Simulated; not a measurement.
The cluster GeC₅. Charge 0, multiplicity 1. Geometry PBE-D4/def2-SVP.

```xyz
6

Ge    0.320   -1.188    1.574
C    -0.554    0.544    0.859
C     0.067   -0.007   -0.244
C     0.343    0.089   -1.540
C     0.656    0.109   -2.802
C    -0.833    0.453    2.153
```

The restricted singlet is unstable towards broken spin symmetry in Hartree–Fock (as tested in another run); at PBE-D4/def2-TZVP, BLYP-D4/def2-TZVP, r2SCAN-D4/def2-TZVP, PBE0-D4/def2-SVP and others this wasn't settled. Another isomer (singlet) lies 0.20 eV lower at PBE0-D4/def2-TZVP; other spin states weren't run for this one.

Question: Estimate the orbital energies around the gap (eV) with PBE-D4/def2-TZVP, BLYP-D4/def2-TZVP, r2SCAN-D4/def2-TZVP, PBE0-D4/def2-SVP, PBE0-D4/def2-TZVP.

Answer: 
```json
{"orbital": "HOMO−5", "PBE-D4/def2-TZVP": "-9.56", "BLYP-D4/def2-TZVP": "-9.39", "r2SCAN-D4/def2-TZVP": "-9.93", "PBE0-D4/def2-SVP": "-10.94", "PBE0-D4/def2-TZVP": "-10.92"}
{"orbital": "HOMO−4", "PBE-D4/def2-TZVP": "-8.62", "BLYP-D4/def2-TZVP": "-8.46", "r2SCAN-D4/def2-TZVP": "-8.93", "PBE0-D4/def2-SVP": "-9.75", "PBE0-D4/def2-TZVP": "-9.74"}
{"orbital": "HOMO−3", "PBE-D4/def2-TZVP": "-8.01", "BLYP-D4/def2-TZVP": "-7.78", "r2SCAN-D4/def2-TZVP": "-8.20", "PBE0-D4/def2-SVP": "-8.93", "PBE0-D4/def2-TZVP": "-9.02"}
{"orbital": "HOMO−2", "PBE-D4/def2-TZVP": "-7.58", "BLYP-D4/def2-TZVP": "-7.43", "r2SCAN-D4/def2-TZVP": "-7.95", "PBE0-D4/def2-SVP": "-8.88", "PBE0-D4/def2-TZVP": "-8.87"}
{"orbital": "HOMO−1", "PBE-D4/def2-TZVP": "-6.66", "BLYP-D4/def2-TZVP": "-6.55", "r2SCAN-D4/def2-TZVP": "-7.08", "PBE0-D4/def2-SVP": "-8.10", "PBE0-D4/def2-TZVP": "-8.27"}
{"orbital": "HOMO", "PBE-D4/def2-TZVP": "-6.28", "BLYP-D4/def2-TZVP": "-6.10", "r2SCAN-D4/def2-TZVP": "-6.51", "PBE0-D4/def2-SVP": "-7.25", "PBE0-D4/def2-TZVP": "-7.29"}
{"orbital": "LUMO", "PBE-D4/def2-TZVP": "-5.09", "BLYP-D4/def2-TZVP": "-4.87", "r2SCAN-D4/def2-TZVP": "-5.03", "PBE0-D4/def2-SVP": "-4.23", "PBE0-D4/def2-TZVP": "-4.25"}
{"orbital": "LUMO+1", "PBE-D4/def2-TZVP": "-4.54", "BLYP-D4/def2-TZVP": "-4.44", "r2SCAN-D4/def2-TZVP": "-4.45", "PBE0-D4/def2-SVP": "-3.73", "PBE0-D4/def2-TZVP": "-3.70"}
{"orbital": "LUMO+2", "PBE-D4/def2-TZVP": "-2.57", "BLYP-D4/def2-TZVP": "-2.44", "r2SCAN-D4/def2-TZVP": "-2.46", "PBE0-D4/def2-SVP": "-1.71", "PBE0-D4/def2-TZVP": "-1.77"}
{"orbital": "LUMO+3", "PBE-D4/def2-TZVP": "-1.92", "BLYP-D4/def2-TZVP": "-1.83", "r2SCAN-D4/def2-TZVP": "-1.66", "PBE0-D4/def2-SVP": "-1.01", "PBE0-D4/def2-TZVP": "-1.08"}
{"orbital": "LUMO+4", "PBE-D4/def2-TZVP": "-1.22", "BLYP-D4/def2-TZVP": "-1.05", "r2SCAN-D4/def2-TZVP": "-0.92", "PBE0-D4/def2-SVP": "0.08", "PBE0-D4/def2-TZVP": "-0.02"}
{"orbital": "LUMO+5", "PBE-D4/def2-TZVP": "-0.71", "BLYP-D4/def2-TZVP": "-0.63", "r2SCAN-D4/def2-TZVP": "-0.32", "PBE0-D4/def2-SVP": "0.37", "PBE0-D4/def2-TZVP": "0.19"}
```

Wall time of the runs with 6 atoms in the input: PBE0-D4/def2-SVP single point, 1.1 s; BLYP-D4/def2-TZVP single point, 1.6 s; PBE-D4/def2-TZVP single point, 1.8 s; r2SCAN-D4/def2-TZVP single point, 3.4 s; PBE0-D4/def2-TZVP single point, 3.5 s. They ran on 4 threads of Arm Neoverse V2. Launch command: `dft run in.yaml --threads 4 --pin off --events-out ev --progress --plain --max-ram 4787MiB`. Each time covers all that its run computed. The hosts were shared, and the program was a development build.
